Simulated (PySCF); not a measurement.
# NMR data sheet: C4H6FNO

| Item | Value |
| --- | --- |
| Formula | C4H6FNO |
| SMILES | CO[C@@](C)(F)C#N |
| Point group of the computed structure | C1 |
| Degrees of unsaturation | 2 |
| Carbon signals | 4 |
| Proton signals | 2 |

Numbering as in the mapped SMILES `[CH3:1][O:2][C@@:3]([CH3:4])([F:5])[C:6]#[N:7]`. Each H is labelled by its parent atom.

- σ from GIAO-PBE0/pcSseg-1
- geometry from GFN2-xTB
- B3LYP/pcJ-1 coupling constants (spin–dipole term only in couplings to heteroatoms)
- code: PySCF
- one averaged value for each set of equivalent atoms, non-relativistic, gas phase, one computed conformer

References, each an isolated molecule treated in the same way: TMS for ¹H, ¹³C; CFCl3 for ¹⁹F; ¹⁵N vs NH3; H2O for ¹⁷O.

| carbon | δC, type | δH (multiplicity, J in Hz) | HMBC from (abs. J ≥ 3 Hz) | span of the C tensor (ppm) |
| --- | --- | --- | --- | --- |
| C1 | 55.5, CH3 | 3.90 (d, 1.9) | – | 84 |
| C3 | 109.1, C | – | H(C1), H(C4) | 51 |
| C4 | 30.7, CH3 | 1.86 (d, 16.0) | – | 50 |
| C6 | 118.5, C | – | H(C4) | 343 |

Other nuclei:
```tsv
atoms	nucleus	environment	δ (ppm)	σ (ppm)
F5	¹⁹F	fluorine on an sp3 carbon	-126.4	297.3
N7	¹⁵N	nitrile nitrogen	309.9	-42.2
O2	¹⁷O	ether oxygen	96.0	240.0
```

Selected couplings (Hz, signed; the shortest-range and largest first, 30 at most; isotopes ¹³C, ¹⁹F, ¹H, ¹⁵N): ¹J(C3,F5) -267.0, ¹J(C1,H(C1)) 150.2, ¹J(C4,H(C4)) 138.8, ¹J(C3,C6) 88.6, ¹J(C3,C4) 48.5, ¹J(C6,N7) -19.8, ²J(F5,C6) 52.5, ²J(C4,F5) 25.4, ²J(C4,C6) 4.4, ²J(C1,C3) -3.0, ²J(C3,N7) 2.2, ³J(F5,H(C4)) 16.0, ³J(C1,F5) 3.7, ³J(C1,C4) 2.9, ³J(C1,C6) 2.5, ⁴J(F5,H(C1)) 1.9.

Carbon types of the structure: 2 × C, 2 × CH3, which accounts for all hydrogens. δC 118.5: nitrile carbon; typical of a nitrile. δC 109.1: fully substituted sp3 carbon bonded to F and O, α to a nitrile; 2 electronegative neighbours deshield it. δC 55.5: methyl carbon bonded to O; pulled downfield by the heteroatom. δC 30.7: methyl carbon; a saturated carbon with 1 carbon neighbour and no heteroatom attached. δH 3.90: hydrogen on a methyl carbon bonded to O; its carbon carries O, hence the downfield position.

Common functionals overestimate the size of one-bond C–F couplings by tens of Hz; these are unscaled. Multiplet labels drop couplings under 1 Hz and merge nearly equal ones. Shifts are as computed. Against solution values, carbons near 30 ppm lie about +3 ppm off and those near 130 ppm about +5 ppm. Of 1211 compounds with measured shifts, 218 miss one by over three times the rms of a fit or turn the order of signals round; such compounds aren't used in these exercises. Unscaled 19F shifts against computed CFCl3 carry errors that often reach 10 to 50 ppm. Experimental scales use liquid or dissolved standards, which lie at an offset from isolated NH3 (liquid NH3: subtract about 20 ppm) and H2O (liquid H2O: subtract about 36 ppm). Unscaled 15N shifts of sp2 nitrogen come out 20 to 40 ppm too high even then.

Wall-clock times with 13 atoms in the input: PBE0/pcSseg-1 NMR shielding, 12 s on one thread of Intel Xeon 6975P-C; B3LYP/pcJ-1 indirect spin-spin coupling, 92 s on one thread (processor not recorded). This isn't a like-for-like benchmark. Some hosts were shared, so the times are rough.
